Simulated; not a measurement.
Reactions of CH6FGeNSi, SMILES `N=C(F)[SiH2][GeH3]`.

Program: an electronic-structure code. Geometries: PBE0-D4/def2-TZVP. ΔE: electronic, gas phase. CBS: MP2 limit from def2 TZ/QZ plus the TZ coupled-cluster correction, frozen cores. This one scheme is used for every species. For Ge outer-core shells are correlated without core-valence functions, which leaves a few kJ/mol of doubt a bond. Scalar relativity is left out up to krypton. One conformer a species, not always the lowest.

```csv
reaction,CCSD/CBS(def2) (eV),CCSD(T)/CBS(def2) (eV)
`N=C(F)[SiH2][GeH3]` + H₂S → `S[SiH2][GeH3]` + `N=CF`,-0.66,-0.65
`N=C(F)[SiH2][GeH3]` + NH₃ → `N=C(N)F` + `[SiH3][GeH3]`,-0.07,-0.04
`N=C(F)[SiH2][GeH3]` → `N=C(F)[SiH3]` + `[GeH2]`,1.90,1.96
`N=C(F)[SiH2][GeH3]` → `N[C]1(F)[SiH2][GeH2]1`,1.03,1.00
`N=C(F)[SiH2][GeH3]` → `N[Si@H]1[GeH2][C@@H]1F`,0.15,0.13
`N=C(F)[SiH2][GeH3]` → `N[Si]1(F)[CH2][GeH2]1`,-2.66,-2.64
`N=C(F)[SiH2][GeH3]` + `N=C(F)S` → `N=C(F)[S][GeH3]` + `N=C(F)[SiH3]`,-0.28,-0.29
`N=C(F)[SiH2][GeH3]` + `CO[SiH2]N` → `CO[SiH2][NH][GeH3]` + `N=C(F)[SiH3]`,0.11,0.13
```

Largest T1 diagnostic: 0.014, for `N=C(F)[SiH3]`.

Wall times of runs on species here: PBE0-D4/def2-TZVP vibrational analysis (13 runs), 2.9 s to 4.4 min each. They ran on 2 to 4 threads of various AMD EPYC, Arm Neoverse and Intel Xeon processors (where recorded). Some shared hosts; development build.
